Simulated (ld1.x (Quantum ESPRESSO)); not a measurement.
Scattering properties, TM potential for Bi

Bi, norm-conserving Troullier–Martins (Kleinman–Bylander form), made with ld1.x (Quantum ESPRESSO) 7.5 (LDA (PZ), scalar-relativistic). Core [Xe] 4f14, reference 5d10 6s2 6p3. Waves: 6s (bound): rc 1.50 bohr; 6p (bound): rc 2.20 bohr; 5d (bound): rc 1.60 bohr; 5f channel at 0.35 Ry: rc 2.00 bohr. Local part: the f channel. Core correction: none.

The phase is arctan(r·u′/u) with u = r·R(r), unwrapped; energies in Ry, scanned from -4 to 5 Ry. A pole is an energy at which the radial function vanishes at the test radius. The pseudo phase is shifted by a multiple of π to meet the all-electron one at the reference energy, and phase errors are pseudo minus all-electron; the curves can meet again beyond the range given. Levels narrower than the energy grid can be missing from the lists of poles.

**Question.** For each channel, where are the poles, and over which energies does the pseudopotential scatter like the atom?

**Answer.**

| channel | radius (bohr) | reference energy (Ry) | poles, all-electron | poles, pseudo | unbroken range about the reference energy with phases within 0.05 rad | phase error 1 Ry above the reference energy (rad) |
| --- | --- | --- | --- | --- | --- | --- |
| s | 2.40 | -1.08 | 0.69 | 0.72 | the whole range | +0.002 |
| p | 2.40 | -0.35 | 2.76 | -0.97, 2.86 | above -0.8 | +0.014 |
| d | 2.40 | -2.00 | -1.79 | -1.79 | the whole range | +0.001 |
| f | 2.40 | 0.35 | 3.17 | 3.21 | the whole range | +0.005 |

Note: ghost states, extra bound levels that the all-electron valence spectrum of the same l lacks: s at -66.8 eV, p at -13.4 eV. A true bound ghost makes a file unfit for plane-wave use.

Phases in the d channel:

```
E (Ry)  all-electron  pseudo
 -4.00         1.339   1.340
 -3.52         1.313   1.313
 -3.04         1.268   1.268
 -2.56         1.145   1.146
 -2.08        -0.861  -0.861
 -1.60        -1.666  -1.666
 -1.12        -1.766  -1.766
 -0.64        -1.828  -1.827
 -0.16        -1.890  -1.889
  0.32        -1.970  -1.968
  0.80        -2.094  -2.091
  1.28        -2.323  -2.317
  1.76        -2.817  -2.805
  2.24        -3.603  -3.594
  2.72        -4.121  -4.119
  3.20        -4.360  -4.361
  3.68        -4.486  -4.488
  4.16        -4.564  -4.566
  4.64        -4.616  -4.619
```

Timing: the calculation behind this took 2.5 s (wall time) on one thread (processor not recorded).
